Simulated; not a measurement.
Results of a calculation; reference values are marked as such.
Problem. No II, 101 electrons, occupied as [Rn] 5f14 6f1 (not the ground configuration). Code: a radial shooting solver on a logarithmic mesh with Libxc functionals. Model: scalar-relativistic Kohn-Sham, r2SCAN, spin-polarised, spherical densities, finite nucleus; open shells are filled with parallel spins first (spin-orbit coupling, left out, can overturn this in heavy ions); meta-GGA in the generalised Kohn-Sham scheme; Fermi nuclear charge, rms radius 5.9 fm (estimated from 0.836 A^(1/3) + 0.57 fm). Some entries of the table are withheld. Estimate them.

orbital  occ.  eigenvalue (eV)  <r> (bohr)
1s down     1        -150106.9     0.01161
1s up       1        -150106.9     0.01161
2s down     1        -29294.47     0.04868
2s up       1        -29294.47     0.04868
2p down     3        -23318.34     0.04691
2p up       3        -23318.34     0.04691
3s down     1        -7654.064      0.1260
3s up       1        -7654.064      0.1260
3p down     3        -6028.657      0.1328
3p up       3        -6028.657      0.1328
3d down     5        -4835.871      0.1216
3d up       5        -4835.871      0.1216
4s down     1        -2076.398      0.2701
4s up       1        -2076.397      0.2701
4p down     3        -1546.615      0.2955
4p up       3        -1546.615      0.2955
4d down     5        -1089.691      0.3054
4d up       5        -1089.691      0.3054
4f down     7        -634.3041      0.2946
4f up       7        -634.3041      0.2946
5s down     1        -488.8998      0.5476
5s up       1        -488.8996      0.5476
5p down     3        -319.2252      0.6224
5p up       3        -319.2250      0.6224
5d down     5        -161.0962      0.7168
5d up       5        -161.0960      0.7168
6s down     1              (1)       1.211
6s up       1              (2)       1.211
6p down     3         -38.1494       1.546
6p up       3         -38.1490       1.546
5f up       7         -17.5763         (3)
5f down     7         -17.5749         (4)
6f up       1          -2.4355       8.967

Solution. 
(1) 6s down eigenvalue (eV): -76.8073
(2) 6s up eigenvalue (eV): -76.8063
(3) 5f up <r> (bohr): 1.044
(4) 5f down <r> (bohr): 1.044

The calculation behind this took 0.92 s of wall time on one thread (processor not recorded).
